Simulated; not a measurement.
## C2H5ClZn: which of two isomers lies lower

Structure I is `C[C@H](Cl)[ZnH]`, a singlet and structure II is `[CH3][Zn][CH2]Cl`, a singlet. Both are isolated molecules in the gas phase, relaxed with B3LYP-D3(BJ)/def2-SVP.

Which of the two would you expect CCSD(T)/def2-SVP + ΔMP2/def2-TZVPP electronic energies to favour?

Structure II; the calculation gives E(II) − E(I) = −6.7 kcal/mol.

How the difference moves with the method:

```json
{"level": "B3LYP-D3(BJ)/def2-SVP", "geometry": "B3LYP-D3(BJ)/def2-SVP", "E(II) − E(I) (kcal/mol)": "−5.0", "departure from the last row (kcal/mol)": "+1.7", "job, with rough time for the two": "optimisation, 36 s"}
{"level": "HF/def2-SVP", "geometry": "B3LYP-D3(BJ)/def2-SVP", "E(II) − E(I) (kcal/mol)": "−4.5", "departure from the last row (kcal/mol)": "+2.2", "job, with rough time for the two": "part of the CCSD(T) run"}
{"level": "MP2/def2-SVP", "geometry": "B3LYP-D3(BJ)/def2-SVP", "E(II) − E(I) (kcal/mol)": "−6.5", "departure from the last row (kcal/mol)": "+0.2", "job, with rough time for the two": "part of the CCSD(T) run"}
{"level": "CCSD(T)/def2-SVP", "geometry": "B3LYP-D3(BJ)/def2-SVP", "E(II) − E(I) (kcal/mol)": "−5.3", "departure from the last row (kcal/mol)": "+1.3", "job, with rough time for the two": "single point"}
{"level": "CCSD(T)/def2-SVP + ΔMP2/def2-TZVPP", "geometry": "B3LYP-D3(BJ)/def2-SVP", "E(II) − E(I) (kcal/mol)": "−6.7", "departure from the last row (kcal/mol)": "", "job, with rough time for the two": "single point, 33 s"}
```

As drawn, II has 1 C–Zn, 1 C–H in place of 1 C–C, 1 Zn–H.

None of the levels shown reverses the order. The largest departure from CCSD(T)/def2-SVP + ΔMP2/def2-TZVPP is that of HF/def2-SVP, 2.2 kcal/mol. Levels run at GFN2-xTB geometries aren't shown. The last row adds to CCSD(T) the change of the MP2 difference between the two basis sets, here −1.3 kcal/mol.

With harmonic frequencies from B3LYP-D3(BJ)/def2-SVP (ideal gas, rigid rotor, one conformer each, 298.15 K, 1 atm): on the last row, ΔE + ΔZPE = −6.1 kcal/mol. A mode under 50 cm⁻¹ makes harmonic enthalpies and free energies unreliable, so none is given.

The correlated steps freeze 12 core orbitals; the last core shell of Zn is correlated, in a basis made for valence electrons. Programs: an electronic-structure code; the last row on 2 threads of Intel(R) Xeon(R) Processor @ 2.70GHz on a shared host.
